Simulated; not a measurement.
Fractional charge and spin in the 6s shell of americium: the spin-up occupation runs from 0 to 1 and the spin-down occupation from 0 to 1; the fullest corner is Am3+, [Xe] 4f14 5d10 5f(up 3, down 3) 6p6 6s(up 1, down 1). All-electron calculation, scalar-relativistic Kohn-Sham, PBE, spin-polarised, spherical densities, point nucleus. Program: a radial shooting solver on a logarithmic mesh with Libxc functionals. Energy (eV) minus the two flat planes that join the four corners (they meet along the diagonal where the two added fractions sum to one electron); zero is where a piecewise linear energy would lie.

down \ up       0    0.25     0.5    0.75       1
0           0.000  -1.353  -1.799  -1.345   0.000
0.25       -1.353  -1.744  -1.238   0.159  -1.293
0.5        -1.799  -1.238   0.212  -1.188  -1.717
0.75       -1.345   0.159  -1.188  -1.665  -1.283
1           0.000  -1.293  -1.717  -1.283   0.000

Corners above the fullest one (they belong to Am4+ and the next ion): (up 1, down 0) 84.494 eV, (up 0, down 1) 84.494 eV, (up 0, down 0) 183.91 eV. With half an added electron in each spin the energy lies 0.212 eV from the planes, and with half an added electron in spin up alone -1.799 eV. The planes are only a guide here: the flat-plane condition holds for ground states with one frontier orbital, while this shell lies below other occupied shells, so the corners above the fullest one are inner-hole states and not the ground states of those ions.

Timing: 15 timed runs behind this needed 0.46 to 1.1 s of wall time each (median 0.64 s), on one thread (processor not recorded).
